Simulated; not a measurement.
Basis-set extrapolation for C10H18 (`C1CC[C@H]2CCCC[C@@H]2C1`) (PBE0-D4/def2-TZVP geometry, frozen core). Multiplicity 1, RHF reference.

```tsv
	def2-TZVPP	def2-QZVPP
HF	-389.323722	-389.341130
MP2 correlation	-1.720247	-1.825702
CCSD(T) correlation	-1.885438	not run
```

Energies in hartree. Use E(X) = E(∞) + A·exp(−7.88·√X) for Hartree–Fock and E(X) = E(∞) + B·X^(−2.97) for correlation, with X = 3 and 4, and add CCSD(T) minus MP2 of the smaller set to the MP2 limit.

Problem. What is the CCSD(T) energy at the basis-set limit?

Solution. HF limit: -389.341130 + (-0.017408) × 0.13774 = -389.34353. MP2 limit: -1.825702 + (-0.105455) × 0.74074 = -1.90382. Higher-order term: -1.885438 − (-1.720247) = -0.16519. Total: -391.41254 hartree, 534.0 kJ/mol below CCSD(T)/def2-TZVPP.

Wall time of a run on this molecule: CCSD(T)/def2-TZVPP single point, 2.2 min. It ran on one NVIDIA H100 GPU, with 4 threads of AMD EPYC 7R13. Shared host and GPU; development build.
